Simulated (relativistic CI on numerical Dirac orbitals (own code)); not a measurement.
Computed by Dirac-Coulomb-Breit CI, KLI orbitals optimised for each configuration, a model potential for QED, unscaled Slater integrals (own radial code, finite nucleus).

The strongest absorption lines from the ground level of an ion, among the configurations computed and to levels below about 11700 eV (vacuum wavelength in nm, gf): 0.15423 (3.5), 0.20175 (0.92), 0.20188 (0.82), 0.20216 (0.63), 0.27283 (2.3), 0.27328 (0.57), 1.0097 (1.2), 1.0156 (0.79).

Problem. Which ion is it?
A. No⁸³⁺
B. Og⁹⁹⁺
C. Og¹⁰¹⁺
D. Ds⁹¹⁺

Solution. B. Og⁹⁹⁺ has 19 electrons and the ground level 3s2 3p6 3d 2D_3/2; the strongest line goes to 3s2 3p6 4f 2F°_5/2. The pattern of lines fixes the number of electrons, and along that sequence the line energies rise steadily with the charge (about as its square where n changes within one kind of shell, about linearly where n is kept but much faster in heavy ions where fine structure, which grows about as Z⁴, sets the gap, and irregularly where shells cross), which fixes Z. Configurations outside the model, such as inner-shell arrays, can give stronger lines. At this charge energies of transitions that change n are usually good to better than 1 %, and those within a shell (Δn = 0) to a few per cent.

LS names give the leading component of a level, which can be under half, so a name can repeat, a term be missing and a line seem to break the LS rules.

The calculation behind this took 0.95 s of wall time on one thread of Arm Neoverse N1. The host was shared with other jobs, which can slow a run.
